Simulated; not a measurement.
Question: The moscovium ion Mc13+ is in [Rn] 5f14 6d(3/2: 2, 5/2: 0). Method: Dirac Kohn-Sham, relativistic LDA (MacDonald-Vosko exchange, VWN5 correlation), spin-unpolarised, spherical densities, finite nucleus; Fermi nuclear charge, rms radius of each element as measured or else 0.836 A^(1/3) + 0.57 fm; computed with a radial shooting solver on a logarithmic mesh with Libxc functionals. Sub-shells are occupied by j as written (lower j first in brackets). One electron is removed from 6p3/2, 6d3/2, 5f5/2, 5f7/2 in turn, with full relaxation. Which removal costs least, and what does each cost?

Answer: 6d3/2 220.43 eV; 6p3/2 279.15 eV; 5f7/2 328.16 eV; 5f5/2 336.55 eV. The 6d3/2 electron leaves first.

Timing: 5 timed runs behind this needed 0.18 s of wall time each, on one thread (processor not recorded).
